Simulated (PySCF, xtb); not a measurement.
In(F)2(Cl)(HOMe) (CH4ClF2InO), SMILES CO.[F][In]([F])[Cl] (of its parts, which are bonded in the computed structure), neutral, multiplicity 1.

Harmonic wavenumbers (cm⁻¹) from GFN2-xTB run with xtb at its own minimum, in rising order: 36, 58, 76, 91, 110, 134, 159, 166, 225, 285, 341, 343, 574, 1030, 1054, 1130, 1269, 1404, 1452, 1461, 2968, 2975, 3021, 3415.

Task: What does PBE-D3(BJ)/def2-SVP (PySCF 2.14.0) give at its own minimum? (The exact figures need the calculation; the answer reports its results.)

Result: 56, 75, 99, 112, 124, 137, 172, 214, 309, 366, 546, 582, 802, 1009, 1085, 1141, 1316, 1410, 1415, 1437, 2976, 3079, 3101, 3404. Paired by order, the mean absolute difference is 57 cm⁻¹ and the zero-point energies are 34.0 and 35.7 kcal/mol.
